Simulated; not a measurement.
Q: All-electron atom: Fl in [Rn] 5f14 6d10 7s2 7p2 (a chosen configuration; the ground configuration is not known). All-electron calculation, Dirac Kohn-Sham, PBE, spin-unpolarised, spherical densities, finite nucleus; open shells are shared between the two j in proportion to 2j + 1; Fermi nuclear charge, rms radius 6.1 fm (estimated from 0.836 A^(1/3) + 0.57 fm). Program: a radial shooting solver on a logarithmic mesh with Libxc functionals. Some entries of the table are withheld. Estimate them.

| orbital | occ. | eigenvalue (eV) | <1/r> (bohr^-1) |
|---|---|---|---|
| 1s1/2 | 2 | -200919.9 | 194.8 |
| 2s1/2 | 2 | -41184.15 | 52.58 |
| 2p1/2 | 2 | -40232.96 | 53.62 |
| 2p3/2 | 4 | -28219.69 | 29.37 |
| 3s1/2 | 2 | -11080.42 | 18.30 |
| 3p1/2 | 2 | -10592.26 | 18.45 |
| 3p3/2 | 4 | -7679.141 | 12.00 |
| 3d3/2 | 4 | -6892.593 | (1) |
| 3d5/2 | 6 | -6406.755 | (2) |
| 4s1/2 | 2 | -3193.107 | 7.752 |
| 4p1/2 | 2 | -2948.919 | 7.708 |
| 4p3/2 | 4 | -2114.246 | 5.523 |
| 4d3/2 | 4 | -1730.171 | 5.355 |
| 4d5/2 | 6 | -1598.124 | 5.027 |
| 4f5/2 | 6 | -1094.806 | (3) |
| 4f7/2 | 8 | -1055.732 | (4) |
| 5s1/2 | 2 | -843.1772 | 3.580 |
| 5p1/2 | 2 | -732.2252 | 3.488 |
| 5p3/2 | 4 | -490.3827 | 2.642 |
| 5d3/2 | 4 | (5) | (6) |
| 5d5/2 | 6 | (7) | (8) |
| 6s1/2 | 2 | -160.4890 | 1.605 |
| 6p1/2 | 2 | -119.3637 | 1.497 |
| 5f5/2 | 6 | -100.9219 | 1.949 |
| 5f7/2 | 8 | -93.5523 | 1.898 |
| 6p3/2 | 4 | -66.8517 | 1.132 |
| 6d3/2 | 4 | (9) | 0.8761 |
| 7s1/2 | 2 | -15.2370 | 0.5960 |
| 6d5/2 | 6 | (10) | 0.8095 |
| 7p1/2 | 0.666667 | -6.6256 | 0.4767 |
| 7p3/2 | 1.33333 | -2.5222 | 0.3154 |

A: 
(1) 3d3/2 <1/r> (bohr^-1): 11.90
(2) 3d5/2 <1/r> (bohr^-1): 10.98
(3) 4f5/2 <1/r> (bohr^-1): 4.816
(4) 4f7/2 <1/r> (bohr^-1): 4.694
(5) 5d3/2 eigenvalue (eV): -327.6761
(6) 5d3/2 <1/r> (bohr^-1): 2.442
(7) 5d5/2 eigenvalue (eV): -293.8736
(8) 5d5/2 <1/r> (bohr^-1): 2.306
(9) 6d3/2 eigenvalue (eV): -19.5111
(10) 6d5/2 eigenvalue (eV): -15.1971

Timing: the run behind this took 0.24 s of wall time on one thread (processor not recorded).
